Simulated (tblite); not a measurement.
C6H11BSSi.
SMILES with atom numbers: `[CH3:1][S:2][C:3]1=[CH:4][CH:5]=[C:6]([CH3:7])[SiH2:8][BH:9]1` (hydrogens: H10, H11, H12 on C1; H13 on C4; H14 on C5; H15, H16, H17 on C7; H18, H19 on Si8; H20 on B9)

Computed with GFN2-xTB (tblite), gas phase: L-BFGS steps from a force-field or distance-geometry start until the largest atomic force falls under 0.01 eV/Å.

Step 113: E = -669.1873 eV
```
atom  x, y, z in Å  |  force x, y, z in eV/Å
C1      3.8341   -0.6278   -0.5182    0.000  -0.034   0.007
S2      2.9250    0.9356   -0.3708    0.014   0.030  -0.024
C3      1.2097    0.4275   -0.2739   -0.052  -0.007   0.000
C4      0.3950    1.3909    0.2552   -0.020   0.006   0.053
C5     -1.0201    1.3596    0.4725    0.011  -0.002   0.013
C6     -1.8625    0.3381    0.2190   -0.005   0.003  -0.040
C7     -3.3169    0.4667    0.5252    0.007  -0.002   0.037
Si8    -1.1765   -1.2715   -0.5070   -0.005   0.022  -0.010
B9      0.7000   -0.8791   -0.8629   -0.008  -0.030  -0.023
H10     3.5807   -1.1303   -1.4454    0.016   0.023  -0.030
H11     3.6082   -1.2652    0.3322    0.000   0.017   0.004
H12     4.8860   -0.3602   -0.5198    0.005  -0.002   0.023
H13     0.8665    2.3235    0.5484    0.027   0.016   0.011
H14    -1.4214    2.2733    0.9075    0.021  -0.025  -0.057
H15    -3.9149    0.0762   -0.2963    0.022   0.022   0.007
H16    -3.5689   -0.1175    1.4112    0.034  -0.014  -0.015
H17    -3.5893    1.5043    0.7102   -0.062   0.017   0.021
H18    -1.4787   -2.3079    0.5034   -0.009   0.000  -0.021
H19    -2.0474   -1.5803   -1.6604    0.009  -0.015   0.014
H20     1.3863   -1.5451   -1.5417   -0.004  -0.026   0.029
```

Step 114: E = -669.1882 eV
```
atom  x, y, z in Å  |  force x, y, z in eV/Å
C1      3.8340   -0.6293   -0.5316   -0.002  -0.029   0.012
S2      2.9300    0.9347   -0.3473   -0.004  -0.007  -0.017
C3      1.2128    0.4281   -0.2586   -0.072   0.011  -0.005
C4      0.3926    1.3960    0.2558    0.001   0.004   0.050
C5     -1.0234    1.3637    0.4692    0.016  -0.015   0.001
C6     -1.8627    0.3384    0.2194   -0.010   0.019  -0.018
C7     -3.3176    0.4666    0.5214   -0.035  -0.002   0.034
Si8    -1.1738   -1.2746   -0.4942   -0.007   0.032  -0.042
B9      0.7052   -0.8838   -0.8392    0.001  -0.026  -0.014
H10     3.5838   -1.1022   -1.4757    0.007   0.014  -0.002
H11     3.6021   -1.2887    0.3020    0.007   0.042  -0.044
H12     4.8876   -0.3675   -0.5239   -0.001   0.009   0.038
H13     0.8608    2.3331    0.5408    0.024   0.006   0.010
H14    -1.4297    2.2798    0.8956    0.038  -0.037  -0.060
H15    -3.9140    0.0921   -0.3110    0.048   0.047   0.038
H16    -3.5785   -0.1347    1.3948    0.050   0.015  -0.039
H17    -3.5861    1.5033    0.7235   -0.066  -0.030   0.013
H18    -1.4881   -2.3075    0.5146   -0.012  -0.010  -0.017
H19    -2.0341   -1.5801   -1.6586    0.022  -0.017   0.035
H20     1.3940   -1.5564   -1.5086   -0.004  -0.026   0.027
```

Step 115: E = -669.1889 eV
```
atom  x, y, z in Å  |  force x, y, z in eV/Å
C1      3.8298   -0.6299   -0.5350    0.085   0.073  -0.015
S2      2.9346    0.9357   -0.3467   -0.063   0.052   0.008
C3      1.2150    0.4303   -0.2534   -0.066  -0.004  -0.027
C4      0.3933    1.4000    0.2549   -0.003   0.019   0.039
C5     -1.0237    1.3674    0.4655    0.023  -0.027  -0.021
C6     -1.8607    0.3398    0.2156   -0.010   0.040   0.028
C7     -3.3142    0.4630    0.5254   -0.027   0.040   0.002
Si8    -1.1737   -1.2735   -0.4957   -0.003   0.037  -0.075
B9      0.7085   -0.8863   -0.8263    0.012  -0.024   0.002
H10     3.5819   -1.0873   -1.4833   -0.031  -0.073  -0.089
H11     3.5890   -1.2863    0.2924   -0.021  -0.069   0.041
H12     4.8867   -0.3814   -0.5239    0.000   0.040   0.057
H13     0.8613    2.3387    0.5361    0.015   0.004   0.012
H14    -1.4359    2.2844    0.8848    0.063  -0.046  -0.050
H15    -3.9125    0.0861   -0.3024    0.018   0.041  -0.014
H16    -3.5693   -0.1404    1.3962    0.048  -0.019   0.028
H17    -3.5876    1.4980    0.7306   -0.057  -0.029   0.008
H18    -1.5037   -2.3094    0.5036   -0.012  -0.019  -0.007
H19    -2.0258   -1.5679   -1.6710    0.035  -0.015   0.053
H20     1.4020   -1.5702   -1.4790   -0.006  -0.023   0.018
```

**Question.** Estimate the geometry and energy of step 116. (The exact step hangs on the optimiser's Hessian estimate; all steps are aligned on step 115, rigid shifts and turns removed.)

**Answer.** E = -669.1902 eV, largest force 0.074 eV/Å
```
atom  x, y, z in Å  |  force x, y, z in eV/Å
C1      3.8322   -0.6301   -0.5431    0.027   0.018   0.005
S2      2.9355    0.9343   -0.3342   -0.051   0.008   0.007
C3      1.2150    0.4298   -0.2445   -0.045  -0.001  -0.029
C4      0.3922    1.4017    0.2581    0.007   0.013   0.020
C5     -1.0255    1.3684    0.4641    0.030  -0.006  -0.017
C6     -1.8617    0.3400    0.2177   -0.027   0.024   0.028
C7     -3.3166    0.4646    0.5228   -0.038  -0.001   0.010
Si8    -1.1714   -1.2756   -0.4863   -0.013   0.036  -0.058
B9      0.7106   -0.8888   -0.8148    0.008  -0.011   0.010
H10     3.5868   -1.0746   -1.5004   -0.019  -0.041  -0.033
H11     3.5893   -1.3021    0.2751   -0.003   0.000  -0.031
H12     4.8887   -0.3813   -0.5252    0.004   0.041   0.057
H13     0.8591    2.3429    0.5340    0.009  -0.009   0.015
H14    -1.4384    2.2882    0.8754    0.053  -0.037  -0.037
H15    -3.9120    0.0998   -0.3138    0.033   0.044   0.010
H16    -3.5785   -0.1506    1.3856    0.061   0.019  -0.019
H17    -3.5886    1.4980    0.7378   -0.052  -0.034   0.014
H18    -1.5079   -2.3100    0.5125   -0.009  -0.017  -0.007
H19    -2.0172   -1.5719   -1.6644    0.023  -0.018   0.039
H20     1.4036   -1.5718   -1.4680    0.003  -0.029   0.015
```

The energy changes by -0.0013 eV. The first-order estimate −F·Δx gives -0.0018 eV and the mean of the old and new forces, exact on a quadratic surface, -0.0012 eV. The step makes an angle of 84° with the force vector and moves no atom by more than 0.023 Å.

What follows is the cost of the whole relaxation. The run took 1.2 s on one thread of an Arm Neoverse V2, shared host.
